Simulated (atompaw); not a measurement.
## zinc (Zn) PAW (atompaw): all-electron and pseudo phase curves

Zn (Z = 30), PAW, made with atompaw 4.2.0.5 (PBEsol, scalar-relativistic). Core [Ne], reference 3s2 3p6 3d10 4s2 4p0. Waves: 3s (bound); 4s (bound); 3p (bound); 4p (bound, empty); 3d (bound); 3d channel at -0.35 Ry. Local part: troulliermartins scheme with l = 3 at 0 Ry, radius 1.00 bohr. Core correction: smooth core density matched at 1.10 bohr. Augmentation charge: besselshape compensation charge, radius 1.30 bohr; PAW radius 1.45 bohr; waves and projectors: bloechl.

The phase is arctan(r·u′/u) with u = r·R(r), unwrapped; energies in Ry, scanned from -11 to 5 Ry. A pole is an energy at which the radial function vanishes at the test radius. The pseudo phase is shifted by a multiple of π to meet the all-electron one at the reference energy, and phase errors are pseudo minus all-electron; the curves can meet again beyond the range given. Levels narrower than the energy grid can be missing from the lists of poles.

Task: For each channel, where are the poles, and over which energies does the pseudopotential scatter like the atom?

Result:

| channel | radius (bohr) | reference energy (Ry) | poles, all-electron | poles, pseudo | unbroken range about the reference energy with phases within 0.05 rad | phase error 1 Ry above the reference energy (rad) |
| --- | --- | --- | --- | --- | --- | --- |
| s | 1.46 | -0.44 | -9.17 | -9.17 | the whole range | -0.001 |
| p | 1.46 | -0.08 | -5.66 | -5.66 | the whole range | -0.000 |
| d | 1.46 | -0.75 | 0.18 | 0.18 | below 3.0 | -0.000 |

Phases in the d channel:

```csv
E (Ry),all-electron,pseudo
-11.00,1.367,1.364
-10.76,1.364,1.362
-10.52,1.362,1.359
-10.28,1.359,1.357
-10.04,1.357,1.354
-9.80,1.354,1.352
-9.56,1.352,1.349
-9.32,1.349,1.346
-9.08,1.346,1.343
-8.84,1.343,1.340
-8.60,1.340,1.337
-8.36,1.336,1.333
-8.12,1.333,1.330
-7.88,1.329,1.326
-7.64,1.325,1.322
-7.40,1.321,1.318
-7.16,1.317,1.314
-6.92,1.312,1.309
-6.68,1.307,1.304
-6.44,1.302,1.299
-6.20,1.296,1.294
-5.96,1.290,1.288
-5.72,1.284,1.282
-5.48,1.277,1.275
-5.24,1.270,1.267
-5.00,1.261,1.259
-4.76,1.252,1.250
-4.52,1.242,1.240
-4.28,1.231,1.229
-4.04,1.218,1.216
-3.80,1.204,1.202
-3.56,1.187,1.185
-3.32,1.167,1.165
-3.08,1.144,1.142
-2.84,1.115,1.113
-2.60,1.078,1.077
-2.36,1.030,1.028
-2.12,0.963,0.962
-1.88,0.866,0.865
-1.64,0.710,0.709
-1.40,0.438,0.437
-1.16,-0.040,-0.040
-0.92,-0.636,-0.636
-0.68,-1.061,-1.061
-0.44,-1.299,-1.299
-0.20,-1.440,-1.440
0.04,-1.531,-1.531
0.28,-1.595,-1.596
0.52,-1.645,-1.645
0.76,-1.684,-1.685
1.00,-1.717,-1.718
1.24,-1.746,-1.748
1.48,-1.772,-1.776
1.72,-1.797,-1.803
1.96,-1.821,-1.830
2.20,-1.844,-1.858
2.44,-1.867,-1.888
2.68,-1.892,-1.922
2.92,-1.917,-1.963
3.16,-1.943,-2.014
3.40,-1.972,-2.082
3.64,-2.003,-2.183
3.88,-2.037,-2.354
4.12,-2.075,-2.689
4.36,-2.119,-3.351
4.60,-2.168,-4.046
4.84,-2.226,-4.410
```

Run time: the atompaw run behind this took 5.8 s of wall time on one thread (processor not recorded).
